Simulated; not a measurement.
Program: an electronic-structure code.

The input (input.yaml):

```yaml
crystal:
  periodic: [false, false, false]
  atoms:
    - { symbol: F, position_ang: [-2.376798, -1.02038, 1.601285] }
    - { symbol: C, position_ang: [-1.555695, -0.230276, 0.817949] }
    - { symbol: O, position_ang: [-0.707663, -1.208444, 0.141379] }
    - { symbol: Si, position_ang: [0.348745, -0.336097, -0.885738] }
    - { symbol: B, position_ang: [1.710113, 0.77076, -0.013001] }
    - { symbol: Cl, position_ang: [3.13883, 1.324742, -0.892259] }
    - { symbol: H, position_ang: [-2.1435, 0.385032, 0.060275] }
    - { symbol: H, position_ang: [-0.937745, 0.504554, 1.447723] }
    - { symbol: H, position_ang: [-0.381413, 0.614315, -1.680335] }
    - { symbol: H, position_ang: [1.088304, -1.316763, -1.649328] }
    - { symbol: H, position_ang: [1.722532, 1.066665, 1.114097] }
basis:
  gaussian: { orbitals: STO-3G }
hamiltonian:
  xc: b3lyp
  dispersion: d4
md:
  timestep: 0.5
  n_steps: 25
  ensemble: nvt_langevin
  temperature: 1000.0
  initial_velocities: maxwell_boltzmann
  seed: 448149
  friction: 0.01
  temperature_schedule: [{ n_steps: 500, end_temperature: 100.0 }]
scf:
  lower_state_search: "off"
```

Launched with:

```bash
$ dft run input.yaml --threads 1 --pin off --max-ram 2048MiB --backend cpu --events-out ev --progress --plain --runs-dir out
```

Task: Does this input run?

Result: The program refused the input.

```
Error: invalid value for `md.temperature_schedule`: takes 500 steps (the sum of its n_steps), more than the run's md.n_steps: 25 — raise that, or shorten the schedule
```

Cost: the B3LYP-D4/STO-3G dynamics run behind this (11 atoms in its input) lasted 0.03 s of wall time on one thread of Arm Neoverse V1. The host was shared with other jobs. The program was a development build.
